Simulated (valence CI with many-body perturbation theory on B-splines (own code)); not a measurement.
## Energy levels of Fr82+

Method: relativistic CI+MBPT: three valence electrons over a frozen Dirac-Fock core [He], a basis of 11 s, 11 p, 10 d, 8 f, 5 g, 2 h functions for each j, with the one-electron correlation potential Σ1, the two-electron term Σ2, the three-electron term Σ3, Breit, model QED; selected CI, second order for the rest, scaled by the run's own slope (own B-spline code, finite nucleus).

The last digits are not significant, and no measured levels were compared; by estimate large intervals hold to a few tenths of a per cent, small ones and those within an open d or f shell to about a per cent.

Levels 46 to 90 of 217, with energies above the lowest level, (2s^2 2p1/2) J=1/2. "Leading %" is the weight of the configuration and term that name the level; weights of strongly mixed levels are sums over their largest components and can fall short. In the jj column 3d3/2^4 stands for four electrons in 3d with j = 3/2. Lifetimes count E1, E2, E3, M1 and M2 decay at the calculated energies, and are blank where another channel may lead or the interval is too uncertain; long ones can be off by a factor of two.

```
No.  Configuration  Term    J  E (Ry)  Leading %      g                 Leading jj  Lifetime
 46       2s 2p 3s   2P°  1/2  1409.6         90  0.822        2s 2p3/2 3s (100 %)   1.12 fs
 47       2s 2p 3p    2D  5/2  1410.0         44  1.284     2s 2p3/2 3p1/2 (100 %)   1.01 fs
 48       2s 2p 3p    4P  3/2  1410.0         45  1.604     2s 2p3/2 3p1/2 (100 %)   2.59 fs
 49       2s 2p 3s   2P°  3/2  1410.3         82  1.363        2s 2p3/2 3s (100 %)   2.19 fs
 50       2s 2p 3p    2P  1/2  1418.1         46  1.261      2s 2p3/2 3p1/2 (99 %)    953 as
 51       2s 2p 3p    2D  3/2  1418.2         61  0.955      2s 2p3/2 3p1/2 (99 %)   1.45 fs
 52         2p2 3s    4P  3/2  1428.6         88  1.636      2p1/2 2p3/2 3s (99 %)   2.58 fs
 53         2p2 3s    2P  1/2  1429.5         66  1.279      2p1/2 2p3/2 3s (99 %)   1.27 fs
 54         2p2 3s    2D  5/2  1429.9         66  1.286     2p1/2 2p3/2 3s (100 %)   2.34 fs
 55         2p2 3s    2D  3/2  1430.6         64  0.930     2p1/2 2p3/2 3s (100 %)   1.33 fs
 56         2p2 3p   4P°  1/2  1434.8         49  1.721  2p1/2 2p3/2 3p1/2 (100 %)    604 as
 57         2p2 3p   4D°  3/2  1435.2         54  1.107  2p1/2 2p3/2 3p1/2 (100 %)    602 as
 58         2p2 3p   2F°  5/2  1436.1         51  1.020  2p1/2 2p3/2 3p1/2 (100 %)    603 as
 59         2p2 3p   2P°  3/2  1440.9         44  1.283   2p1/2 2p3/2 3p1/2 (99 %)    636 as
 60       2s 2p 3p    4D  7/2  1475.6        100  1.387     2s 2p3/2 3p3/2 (100 %)   60.1 fs
 61       2s 2p 3p    2P  3/2  1476.6         55  1.460     2s 2p3/2 3p3/2 (100 %)   1.44 fs
 62       2s 2p 3p    4P  5/2  1478.4         53  1.375     2s 2p3/2 3p3/2 (100 %)   1.57 fs
 63       2s 2p 3p    2S  1/2  1478.8         47  1.321     2s 2p3/2 3p3/2 (100 %)    862 as
 64       2s 2p 3d   4D°  5/2  1482.0         44  1.200     2s 2p3/2 3d3/2 (100 %)    288 as
 65       2s 2p 3d   4D°  3/2  1482.6         43  1.292     2s 2p3/2 3d3/2 (100 %)    264 as
 66       2s 2p 3d   2F°  7/2  1482.7         46  1.173      2s 2p3/2 3d3/2 (99 %)    307 as
 67       2s 2p 3d   4P°  1/2  1483.2         82  2.104     2s 2p3/2 3d3/2 (100 %)    294 as
 68       2s 2p 3p    2D  5/2  1484.6         71  1.247     2s 2p3/2 3p3/2 (100 %)   1.74 fs
 69       2s 2p 3p    2P  3/2  1486.4         57  1.215     2s 2p3/2 3p3/2 (100 %)   1.92 fs
 70       2s 2p 3p    2S  1/2  1486.8         59  1.711     2s 2p3/2 3p3/2 (100 %)   11.2 fs
 71       2s 2p 3d   2D°  3/2  1490.4         62  0.891      2s 2p3/2 3d3/2 (98 %)    273 as
 72       2s 2p 3d   2F°  5/2  1490.7         68  0.913     2s 2p3/2 3d3/2 (100 %)    299 as
 73       2s 2p 3d   2P°  1/2  1491.6         72  0.595      2s 2p3/2 3d3/2 (99 %)    258 as
 74       2s 2p 3d   4F°  9/2  1497.4        100  1.297     2s 2p3/2 3d5/2 (100 %)   1.16 ps
 75       2s 2p 3d   2D°  5/2  1499.6         41  1.294      2s 2p3/2 3d5/2 (98 %)    361 as
 76       2s 2p 3d   4D°  7/2  1500.0         51  1.263      2s 2p3/2 3d5/2 (96 %)    246 as
 77       2s 2p 3d   2D°  3/2  1500.7         36  1.157      2s 2p3/2 3d5/2 (88 %)    393 as
 78       2s 2p 3d   2P°  1/2  1502.1         56  1.020      2s 2p3/2 3d5/2 (66 %)    407 as
 79         2p2 3p   4D°  5/2  1502.8         50  1.395   2p1/2 2p3/2 3p3/2 (98 %)   1.17 fs
 80       2s 2p 3d   2P°  1/2  1503.7         26  1.323   2p1/2 2p3/2 3p3/2 (68 %)    588 as
 81         2p2 3p   2F°  7/2  1503.8         59  1.205   2p1/2 2p3/2 3p3/2 (89 %)    878 as
 82         2p2 3p   2D°  3/2  1503.9         47  1.097   2p1/2 2p3/2 3p3/2 (90 %)    921 as
 83         2p2 3p   4S°  3/2  1506.0         35  1.417   2p1/2 2p3/2 3p3/2 (99 %)   1.13 fs
 84         2p2 3p   2D°  5/2  1506.5         59  1.164   2p1/2 2p3/2 3p3/2 (87 %)    832 as
 85       2s 2p 3d   2F°  7/2  1507.1         69  1.163      2s 2p3/2 3d5/2 (92 %)   1.14 fs
 86         2p2 3d    4F  5/2  1508.1         51  0.940  2p1/2 2p3/2 3d3/2 (100 %)   2.17 fs
 87         2p2 3d    4F  3/2  1508.1         43  0.912  2p1/2 2p3/2 3d3/2 (100 %)    845 as
 88       2s 2p 3d   2P°  3/2  1508.6         70  1.248     2s 2p3/2 3d5/2 (100 %)    320 as
 89       2s 2p 3d   2D°  5/2  1508.6         53  1.133      2s 2p3/2 3d5/2 (88 %)    237 as
 90         2p2 3d    4D  1/2  1508.8         78  0.264  2p1/2 2p3/2 3d3/2 (100 %)   1.43 fs
```

Run time: the run behind this took 94 s on one thread of Arm Neoverse V1. The host was shared with other jobs.
